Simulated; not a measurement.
Charge is removed step by step from the 5s down level of neutral roentgenium, starting from [Kr] 4d10 4f14 5s(up 1, down 1) 5p6 5d10 5f14 6s2 6p6 6d10 7s1. Method: non-relativistic Kohn-Sham, PBEsol, spin-polarised, spherical densities, point nucleus; open shells are filled with parallel spins first (spin-orbit coupling, left out, can overturn this in heavy ions); relativity is left out, which matters for an element this heavy; computed with a radial shooting solver on a logarithmic mesh with Libxc functionals.

removed (e)  E - E(0) (eV)  eigenvalue (eV)  E minus straight line (eV)
0                    0.000          -480.21                       0.000
0.125               60.182          -482.72                      -1.137
0.25                120.68          -485.26                      -1.958
0.375               181.50          -487.85                      -2.458
0.5                 242.64          -490.47                      -2.634
0.625               304.12          -493.12                      -2.479
0.75                365.92          -495.80                      -1.992
0.875               428.07          -498.52                      -1.166
1                   490.55          -501.26                       0.000

Removing the whole electron costs 490.55 eV by Delta-SCF, against 480.21 eV from minus the eigenvalue at the starting occupation. Slater's transition state (half an electron removed) gives 490.47 eV. Integrating minus the eigenvalue over the occupation (Janak's theorem) gives 490.55 eV. The mean slope of the eigenvalue, de/dn, is 21.1 eV per electron.

Run times: 9 timed runs behind this took 0.29 to 0.38 s of wall time each (median 0.36 s), on one thread (processor not recorded).
